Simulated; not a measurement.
The tantalum ion Ta4+, configuration [Kr] 4d10 4f14 5s2 5p5 5d2 (not the ground configuration). Method: scalar-relativistic Kohn-Sham, PBE, spin-unpolarised, spherical densities, point nucleus; computed with a radial shooting solver on a logarithmic mesh with Libxc functionals.

Local quantities along the radius. ELF = 1/(1 + alpha^2) is the electron localisation function; alpha = (tau - tau_W)/tau_unif compares the Pauli kinetic energy density with that of the uniform gas. tau is taken from the large components.

```
   r/bohr * ELF (the largest magnitude, 0.999, reaches the edge; | marks zero)
 0.001972 |                                                      *
 0.002673 |                                                      *
 0.003594 |                                                      *
  0.00487 |                                                      *
   0.0066 |                                                      *
 0.008945 |                                                     *
  0.01203 |                                                  *
   0.0163 |                                        *
  0.02209 |                      *
   0.0297 |                  *
  0.04025 |                              *
  0.05455 |                                        *
  0.07393 |                                 *
   0.0994 |                  *
   0.1347 |                             *
   0.1826 |                                       *
   0.2455 |                     *
   0.3327 |                   *
   0.4508 |                                      *
    0.611 |                               *
   0.8215 |                  *
    1.113 |                          *
    1.509 |                           *
    2.029 |          *
    2.749 |*
    3.726 *
     5.05 *
```

On this mesh the ELF has minima near r = 0.026, 0.099, 0.29, 0.82 bohr, which separate the shells, and maxima near 0.055 (0.74), 0.18 (0.72), 0.45 (0.71), 1.3 (0.55).

Run time: the run behind this took 0.19 s of wall time on one thread (processor not recorded).
